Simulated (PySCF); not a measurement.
Order these species by their calculated properties.

Each SMILES stands for a single optimised conformer of the isolated species, non-relativistic unless stated. Electronic properties by PySCF.

The conformers computed, where there is a choice (atom-mapped SMILES and torsion angles):
- `[CH3:1]/[CH:2]=[CH:3]/[P:4]([CH3:5])[CH3:6]`: C2–C3–P4–C5 -133°
- `[O:1]=[C:2]([F:3])[C:4]([F:5])([F:6])[C:7](=[O:8])[F:9]`: O1–C2–C4–F5 -136°, C2–C4–C7–O8 104°
- `[CH2:1]=[CH:2][c:3]1[n:4][cH:5][n:6][o:7]1`: C1–C2–C3–N4 0°
- `[CH2:1]=[CH:2][CH2:3][c:4]1[cH:5][c+:6]1[CH3:7]`: C1–C2–C3–C4 -105°, C2–C3–C4–C5 90°
- `[H]/[N:1]=[CH:2]\[C:3]1=[CH:4][CH2:5][C:6]1=[O:7]`: N1–C2–C3–C4 180°
- `[OH:1][c:2]1[cH:3][cH:4][n:5][n:6][cH:7]1`: H–O1–C2–C3 180°
- `[CH3:1][O:2][C@H:3]1[CH:4]=[C:5]1[C:6]#[N:7]`: C1–O2–C3–C4 -145°
- `[CH2:1]=[CH:2][O:3]/[CH:4]=[CH:5]/[C:6]#[N:7]`: C1–C2–O3–C4 180°, C2–O3–C4–C5 180°
- `[O:1]=[CH:2][c:3]1[cH:4][p:5][cH:6][c:7]([SiH3:8])[cH:9]1`: O1–C2–C3–C4 180°
- `[CH3:1][O:2][C@@H:3]([C:4]#[N:5])[C:6]([F:7])([F:8])[F:9]`: C1–O2–C3–C4 68°, O2–C3–C6–F7 60°
- `[SiH3:1][NH:2][SiH2:3][C:4]([Cl:5])([Cl:6])[Cl:7]`: Si1–N2–Si3–C4 175°, N2–Si3–C4–Cl5 59°

Problem. Rank by HOMO energy, highest first (PBE0/def2-SVPD at GFN2-xTB geometries).
A. `n1cnc(C=C)o1`
B. `P(C)(C)/C=C/C`
C. `C=CCc1c[c+]1C`
D. `O=C(F)C(F)(F)C(=O)F`
E. `[H]/N=C\C1=CCC1=O`

Solution. B (-6.15 eV), E (-7.46 eV), A (-7.75 eV), D (-10.15 eV), C (-12.02 eV).

Problem. By how much do the two ends of that ranking differ?

Solution. By 5.87 eV, between `C/C=C/P(C)C` and `C=CCc1c[c+]1C`.

Problem. Rank by electronic spatial extent ⟨r²⟩ about the centre of nuclear charge, lowest first (PBE0/def2-SVPD at GFN2-xTB geometries).
A. `c1[c+](C)c1CC=C`
B. `O=Cc1cpcc([SiH3])c1`
C. `C/C=C/P(C)C`
D. `CO[C@H]1C=C1C#N`
E. `C=CO/C=C/C#N`
F. `OC1=CN=NC=C1`
G. `o1ncnc1C=C`
H. `[H]/N=C\C1=CCC1=O`

Solution. F (612 bohr²), G (668 bohr²), H (713 bohr²), D (803 bohr²), A (912 bohr²), C (981 bohr²), E (1153 bohr²), B (1860 bohr²).

Problem. Give the two extremes of that set in Å².

Solution. `Oc1ccnnc1`: 171 Å²; `O=Cc1cpcc([SiH3])c1`: 521 Å².

Problem. Rank by lowest singlet excitation, lowest first (TDDFT PBE0/def2-SVPD at GFN2-xTB geometries).
A. `N#CC1=C[C@@H]1OC`
B. `CO[C@@H](C#N)C(F)(F)F`
C. `C/C=C/P(C)C`
D. `[H]/N=C\C1=CCC1=O`

Solution. D (3.58 eV), A (4.38 eV), C (5.40 eV), B (7.02 eV).

Problem. Rank by static isotropic polarisability, highest first (PBE0/def2-SVPD at GFN2-xTB geometries).
A. `C=Cc1ncno1`
B. `C/C=C/P(C)C`
C. `CO[C@@H](C#N)C(F)(F)F`
D. `O=C(F)C(F)(F)C(=O)F`
E. `[SiH3]N[SiH2]C(Cl)(Cl)Cl`
F. `[H]/N=C\C1=CCC1=O`
G. `C=CCc1c[c+]1C`
H. `N#C[C@H]1C=CCO1`

Solution. E (113.3 au), B (91.2 au), G (74.4 au), F (68.1 au), A (63.8 au), H (61.8 au), C (58.5 au), D (44.4 au).

Problem. By how much do the two ends of that ranking differ?

Solution. By 68.9 au, between `[SiH3]N[SiH2]C(Cl)(Cl)Cl` and `O=C(F)C(F)(F)C(=O)F`.

Problem. Rank by HOMO–LUMO gap, highest first (PBE0/def2-SVPD at GFN2-xTB geometries).
A. `OC1=CN=NC=C1`
B. `N#C[C@H]1C=CCO1`
C. `C=CC1=NC=NO1`
D. `C/C=C/P(C)C`
E. `CO[C@@H](C#N)C(F)(F)F`
F. `ClC([SiH2]N[SiH3])(Cl)Cl`

Solution. E (8.59 eV), B (7.28 eV), F (6.90 eV), D (6.26 eV), C (5.82 eV), A (5.36 eV).

Problem. Rank by dipole moment, lowest first (PBE0/def2-SVPD at GFN2-xTB geometries).
A. `C(=C\C#N)/OC=C`
B. `C=CC1=NC=NO1`
C. `CP(/C=C/C)C`
D. `O=Cc1cpcc([SiH3])c1`
E. `CO[C@H]1C=C1C#N`
F. `N#C[C@H]1C=CCO1`
G. `O=C(F)C(F)(F)C(=O)F`
H. `c1c(O)ccnn1`

Solution. G (0.30 D), C (1.38 D), D (1.89 D), B (2.23 D), E (3.10 D), H (3.80 D), F (4.43 D), A (4.87 D).

Cost: 12 timed runs behind this (TDDFT PBE0/def2-SVPD; inputs of 9 to 17 atoms) needed 15 to 88 s of wall time each (median 27 s), on one thread of various Arm Neoverse and Intel Xeon processors (where recorded). Some hosts were shared with other jobs, which can slow a run.
